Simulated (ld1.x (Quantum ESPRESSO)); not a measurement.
Pseudopotential generation for Tc: TM, PBE, fully relativistic.

* Element: technetium (Tc)
* Generator: ld1.x (Quantum ESPRESSO) 7.5
* Type: norm-conserving Troullier–Martins (Kleinman–Bylander form)
* Functional: PBE
* Relativity: fully relativistic
* Frozen core: [Ar] 3d10
* Valence charge: 15
* Reference configuration: 4s2 4p6 4d5 5s2 5p0
* Partial waves: 4s (bound): rc 1.05 bohr; 4p (bound): rc 2.00 bohr; 4d (bound): rc 1.95 bohr
* Local potential: all-electron potential smoothed inside 1.70 bohr (lloc = -1)
* Core correction: Bessel-smoothed model core, default radius (core density twice the valence density)

Open shells are filled in proportion to 2j + 1 (rel_dist='average').

Occupied shells without a wave of their own: 5s. They enter only through the test configuration that unscreens the potential, and ld1.x also counts them in the model core charge.

All-electron outer shells of the reference configuration (PBE, scalar-relativistic, ld1.x):

| shell | level (eV) | outermost node (bohr) | outermost maximum (bohr) |
| --- | --- | --- | --- |
| 3p | -415.98 | 0.16 | 0.36 |
| 3d | -249.88 | – | 0.31 |
| 4s | -73.38 | 0.50 | 0.95 |
| 4p | -45.34 | 0.51 | 1.03 |
| 4d | -6.66 | 0.50 | 1.27 |
| 5s | -5.04 | 1.28 | 2.72 |
| 5p | -1.40 | 1.45 | 3.67 |

Results:

```json
{
 "Cutoffs needed": "110 Ry and 200 Ry (the cutoffs (Ry, on a coarse ladder) from which the occupation-weighted sum of valence levels, in a spherical-Bessel basis at the reference potential, stays within 10 and 1 mRy of its value at 400 Ry)",
 "Ghost test": "ghost state, extra bound levels that the all-electron valence spectrum of the same l lacks: p1/2 at -384.1 eV; a true bound ghost makes a file unfit for plane-wave use (spherical-Bessel basis up to 400 Ry, 20 bohr box)",
 "Configuration tests": "2 of 7 tests not solved or not reliable"
}
```

Note: ghost state, extra bound levels that the all-electron valence spectrum of the same l lacks: p1/2 at -384.1 eV. A true bound ghost makes a file unfit for plane-wave use. ld1.x takes every shell without a wave as core, so the model core holds the 5s electrons as well and exchange and correlation see them twice. This cancels in the reference configuration, but the file is broken for other ones, and its errors say nothing about a proper core correction.

Generation and tests took about 1.8 s on one core of a shared server CPU.
